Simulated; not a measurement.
Species: H$_{3}$B$_{2}$O, net charge -1, singlet state. SMILES: [BH-]OB
Geometry: optimised at B3LYP-D3(BJ)/def2-TZVP.

Computed values are from the program. Cores are frozen in MP2, double hybrids, RPA and coupled cluster. Open shells: UHF or UKS. Spin-orbit coupling is left out. No relativistic terms. CBS(X,Y): correlation extrapolated as X^-3; Hartree-Fock from the larger set. [CCSD(T)-MP2]/basis is that difference in the basis named.

The total energy is -126.5566 Eh at RI-MP2/CBS(aug-cc-pVTZ,aug-cc-pVQZ)+[CCSD(T)-MP2]/aug-cc-pVTZ, the zero-point energy is 20.9 kcal/mol at B3LYP-D3(BJ)/def2-TZVP, harmonic and the highest harmonic wavenumber is 2494 cm⁻¹ at B3LYP-D3(BJ)/def2-TZVP. The entropy, 298 K, 1 atm comes out as 62.6 cal/(mol K), RRHO at B3LYP-D3(BJ)/def2-TZVP.

In the largest basis the Hartree-Fock reference is not the lowest determinant (it is unstable), so HF and MP2 rows are strained. The T1 diagnostic of CCSD in aug-cc-pVTZ is 0.034, which is high, so the coupled-cluster rows are less sure than usual.
